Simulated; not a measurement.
Coupled-cluster diagnostics for Ag(pzH)Me (C4H7AgN2).

Geometry of the singlet (PBE-D4/def2-SVP):

| atom | x (Å) | y (Å) | z (Å) |
| --- | --- | --- | --- |
| Ag1 | -1.524 | 0.341 | 0.459 |
| N2 | 0.456 | -0.168 | -0.273 |
| C3 | 0.882 | -0.757 | -1.404 |
| C4 | 2.292 | -0.867 | -1.410 |
| C5 | 2.699 | -0.304 | -0.202 |
| N6 | 1.568 | 0.097 | 0.437 |
| H7 | 0.153 | -1.072 | -2.158 |
| H8 | 2.929 | -1.298 | -2.188 |
| H9 | 3.690 | -0.161 | 0.242 |
| H10 | 1.476 | 0.551 | 1.348 |
| C11 | -3.388 | 0.840 | 1.187 |
| H12 | -3.472 | 1.935 | 1.346 |
| H13 | -3.586 | 0.330 | 2.152 |
| H14 | -4.174 | 0.533 | 0.465 |

In the def2 sets Ag takes a core potential; there is no spin–orbit coupling. Correlated methods freeze 6 core orbitals; core or outer-core shells of Ag are correlated, in sets that lack core-valence functions.

(1) Estimate the CCSD(T) correlation energy, the shares of MP2 and (T), T1 and the reference's ⟨S²⟩ for: charge 0, singlet, own geometry in def2-SVP; charge 1, doublet, vertical in def2-SVP; and the rough time on 4 threads of Intel Xeon on a shared host.

Answers

(1) 
```json
{"state": "charge 0, singlet, own geometry", "basis": "def2-SVP", "correlation (eV)": "-35.988", "MP2 share (%)": "94.9", "(T) share (%)": "3.8", "T1": "0.016", "⟨S²⟩ (pure)": "0.00 (0.00)", "wall time": "69 s"}
{"state": "charge 1, doublet, vertical", "basis": "def2-SVP", "correlation (eV)": "-34.678", "MP2 share (%)": "94.1", "(T) share (%)": "3.6", "T1": "0.020", "⟨S²⟩ (pure)": "0.77 (0.75)", "wall time": "5.1 min"}
```
Customary marks for T1 are 0.02 (closed shells), 0.045 (open shells) and about 0.05 (3d metals). T1 exceeds 0.02 in 1 of 2 rows and 0.045 in 0; the higher it lies, the less the single-reference result can be trusted.
